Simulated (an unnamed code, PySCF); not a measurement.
Energy difference R1 + R2 → P1, each structure at its B3LYP-D3(BJ)/def2-TZVP stationary point, reached from a drawn start (curvature not checked).
R1: C3H9Al (SMILES [CH3][Al]([CH3])[CH3]), charge 0, multiplicity 1.
P1, C3H11AlO (SMILES O.[CH3][Al]([CH3])[CH3]) (charge 0, multiplicity 1, Z-matrix in Å and degrees):
```
Al
C 1 1.9695
H 2 1.0944 1 112.40
H 2 1.0945 3 107.33 1 124.06
H 2 1.0954 3 106.60 4 113.91
C 1 1.9813 2 117.95 3 164.76
H 6 1.0952 1 110.78 2 71.06
H 6 1.0958 7 106.10 1 -123.37
H 6 1.0962 7 105.78 8 -114.04
C 1 1.9814 2 117.96 3 -43.40
H 10 1.0952 1 110.78 2 -71.04
H 10 1.0958 11 106.09 1 123.36
H 10 1.0962 11 105.78 12 114.04
O 1 2.0707 2 102.28 3 60.66
H 14 0.9662 1 111.48 2 119.68
H 14 0.9662 15 107.62 1 -122.45
```
R2: H2O (SMILES O), charge 0, multiplicity 1.

P less R. No zero-point or thermal terms. One arrangement of each flexible species, with no search for the lowest. No counterpoise correction.

Frozen-core correlation throughout.

Run with the unnamed code; PySCF for the D3/D4 terms. No computed number here is a measurement.

Total energies in hartree:

```json
[
 {"structure": "R1", "PBE/def2-TZVPPD": "-361.918152", "B3LYP-D3(BJ)/def2-TZVPPD": "-362.287535", "CCSD(T)/aug-cc-pV(D+d)Z": "-361.398992"},
 {"structure": "P1", "PBE/def2-TZVPPD": "-438.323802", "B3LYP-D3(BJ)/def2-TZVPPD": "-438.782893", "CCSD(T)/aug-cc-pV(D+d)Z": "-437.700653"},
 {"structure": "R2", "PBE/def2-TZVPPD": "-76.383563", "B3LYP-D3(BJ)/def2-TZVPPD": "-76.470022", "CCSD(T)/aug-cc-pV(D+d)Z": "-76.273845"}
]
```

Work out the reaction energy at each level in kJ/mol (1 hartree = 2625.49964 kJ/mol), and say how far PBE/def2-TZVPPD lies from CCSD(T)/aug-cc-pV(D+d)Z.


- PBE/def2-TZVPPD: (-438.323802) − (-361.918152) − (-76.383563) = -0.022087 hartree = -58.0 kJ/mol
- B3LYP-D3(BJ)/def2-TZVPPD: (-438.782893) − (-362.287535) − (-76.470022) = -0.025336 hartree = -66.5 kJ/mol
- CCSD(T)/aug-cc-pV(D+d)Z: (-437.700653) − (-361.398992) − (-76.273845) = -0.027816 hartree = -73.0 kJ/mol
PBE/def2-TZVPPD less CCSD(T)/aug-cc-pV(D+d)Z: 15.0 kJ/mol. CCSD(T)/aug-cc-pV(D+d)Z is the level counted from, the highest shown, and no exact or measured value.
